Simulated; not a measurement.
Species: Pa5+. Configuration: [Rn].

All-electron calculation, Dirac Kohn-Sham, LDA (Slater exchange, Perdew-Wang correlation), spin-unpolarised, spherical densities, finite nucleus; Fermi nuclear charge, rms radius 5.6995 fm. Program: a radial shooting solver on a logarithmic mesh with Libxc functionals.

Energy parts (Ry):
total: -54537.0021
kinetic: 66298.2206
electron-nucleus: -139977.7021
Hartree: 20048.6840
exchange-correlation: -906.2046

Orbitals (lengths in bohr, moments of r in powers of bohr; r(max) is where P^2 peaks; r(90%) holds 90 % of the orbital's charge):
orbital	occ.	eigenvalue (Ry)	<r>	r(max)	<r^4>	r(90%)	small-component weight
1s1/2	2	-8276.015	0.01389	0.008297	2.085e-07	0.0257	1.24e-01
2s1/2	2	-1542.820	0.05754	0.04942	0.00002844	0.0909	2.91e-02
2p1/2	2	-1489.183	0.04662	0.03533	0.00001628	0.0788	2.93e-02
2p3/2	4	-1223.039	0.05671	0.04414	0.00003019	0.0922	2.49e-02
3s1/2	2	-391.0345	0.1498	0.1394	0.001013	0.221	9.99e-03
3p1/2	2	-366.2608	0.1407	0.1290	0.0008586	0.213	9.96e-03
3p3/2	4	-305.1348	0.1589	0.1466	0.001347	0.238	8.66e-03
3d3/2	4	-265.0258	0.1370	0.1127	0.0008552	0.213	8.55e-03
3d5/2	6	-252.5386	0.1424	0.1174	0.0009736	0.220	8.23e-03
4s1/2	2	-101.8663	0.3260	0.3104	0.02071	0.467	3.61e-03
4p1/2	2	-90.68190	0.3243	0.3062	0.02111	0.470	3.52e-03
4p3/2	4	-74.81243	0.3608	0.3406	0.03192	0.521	3.01e-03
4d3/2	4	-56.75421	0.3580	0.3284	0.03376	0.531	2.80e-03
4d5/2	6	-53.82469	0.3690	0.3384	0.03788	0.546	2.68e-03
4f5/2	6	-30.09508	0.3595	0.2883	0.04139	0.559	2.34e-03
4f7/2	8	-29.33935	0.3650	0.2926	0.04378	0.567	2.29e-03
5s1/2	2	-25.61366	0.6816	0.6469	0.3786	0.963	1.15e-03
5p1/2	2	-21.28442	0.7095	0.6660	0.4562	1.01	1.06e-03
5p3/2	4	-17.54423	0.7880	0.7380	0.6928	1.12	8.92e-04
5d3/2	4	-11.15100	0.8830	0.8001	1.173	1.28	7.07e-04
5d5/2	6	-10.59164	0.9102	0.8237	1.325	1.32	6.70e-04
6s1/2	2	-7.03851	1.453	1.359	7.701	2.05	3.07e-04
6p1/2	2	-5.70002	1.589	1.469	11.20	2.25	2.58e-04
6p3/2	4	-4.96347	1.763	1.634	16.82	2.49	2.14e-04

The highest occupied level is 6p3/2 at -67.531 eV. The electron density at the nucleus is 5.698e+06 e/bohr^3. For comparison, the ionisation energy in NIST's Atomic Spectra Database is 72 eV (theoretical). In exact Kohn-Sham theory the highest level is minus the ionisation energy, but local and semilocal functionals leave it too shallow, through self-interaction and a potential that decays too fast; potentials with the right tail come closer. The density falls to 0.001 e/bohr^3 at r = 3.33 bohr. Summed over all electrons, <r^2> = 43.54 bohr^2, which gives a Langevin (diamagnetic) susceptibility term of -34.5 x 10^-6 cm^3/mol.

Run time: the calculation behind this took 0.22 s of wall time on one thread (processor not recorded).
